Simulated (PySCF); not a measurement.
CN⁺ with its bond stretched to 1.3 times the relaxed length, run as a restricted closed-shell singlet (no triplet or broken-symmetry solution was tried, and one may lie lower). The PySCF input:
```python
from pyscf import gto, scf, dft

mol = gto.M(
    atom='''
C     0.00000000    0.00000000   -0.92396584
N     0.00000000    0.00000000    0.50860505
''',
    basis='def2-sv(p)',
    charge=1,
    verbose=4,
)

mf = dft.RKS(mol)
mf.xc = 'camb3lyp'
mf.kernel()
mf.analyze()
```

**Question.** Predict the HOMO-LUMO gap from CAMB3LYP/def2-SV(P).

**Answer.** 4.24 eV

**Question.** Estimate the HOMO energy that CAMB3LYP/def2-SV(P) returns for this input.

**Answer.** -21.26 eV

**Question.** Estimate the total energy that CAMB3LYP/def2-SV(P) returns for this input.

**Answer.** -91.9488 Eh
